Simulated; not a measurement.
## Reading a saddle point

A first-order saddle point of C₂H₈MgO, closed shell, PBE0-D4/def2-TZVP, with one imaginary mode of 892i cm⁻¹:

```tsv
atom	x (Å)	y (Å)	z (Å)
Mg1	0.3249	0.0716	0.2750
O2	0.6583	1.7386	-0.7111
C3	0.8943	-1.0197	1.9516
H4	-0.1837	1.1491	-1.2049
C5	-1.0977	-0.0770	-1.4419
H6	0.5771	2.6924	-0.7063
H7	1.9797	-1.1581	1.9996
H8	0.5986	-0.5253	2.8834
H9	0.4434	-2.0174	1.9636
H10	-1.9952	-0.2989	-0.8488
H11	-0.7367	-1.0320	-1.8465
H12	-1.4629	0.4767	-2.3138
```

Computed with an electronic-structure code (basis: def2-TZVPP and def2-QZVPP); correlated methods freeze the cores. The outer core shell of Li, Na, Mg and K is correlated. The def2 sets are not built for correlating such inner shells, so the correlated values are less sure here. Extrapolation: Hartree–Fock as exp(−7.88 √X), correlation as X^−2.97.

Task: Which contacts change along the imaginary mode, and what lies on either side? (Judge from chemistry; the calculation decides.)

Result: By the calculation: The step is CH₄MgO ([CH3][Mg][OH]) + CH₄ → C₂H₆Mg ([CH3][Mg][CH3]) + H₂O (still joined by a long Mg–O bond), with the molecules in contact on both sides. Shortening one way: Mg1–C5, O2–H4; lengthening the same way: Mg1–O2, H4–C5.
```tsv
pair	one side (Å)	saddle (Å)	other side (Å)
Mg1–C5	2.82	2.23	2.11
O2–H4	2.41	1.14	0.96
Mg1–O2	1.80	1.97	2.11
H4–C5	1.10	1.55	3.39
```

Task: Which side is lower, and how far does the saddle lie above each? (An estimate is asked for; the value comes from the calculation.)

Result: The calculation gives: The side with Mg1–O2, H4–C5 short is lower by 21.97 kcal/mol; the saddle lies 30.64 kcal/mol above it and 8.67 kcal/mol above the other (CCSD(T) at an estimated basis limit (MP2 extrapolated from triple and quadruple zeta, plus CCSD(T) − MP2 in triple zeta); electronic energies).

No T1 diagnostic of these runs exceeds 0.010.

Labels in which every atom is bracketed show which atoms are joined, not bond orders.

For scale, one of the runs: CCSD(T)/def2-TZVPP, 237 basis functions (an equivalent command: `dft run in.yaml --threads 4`). Hardware: 4 CPU threads, shared host. Wall time 120 s; peak host memory 4.9 GiB.
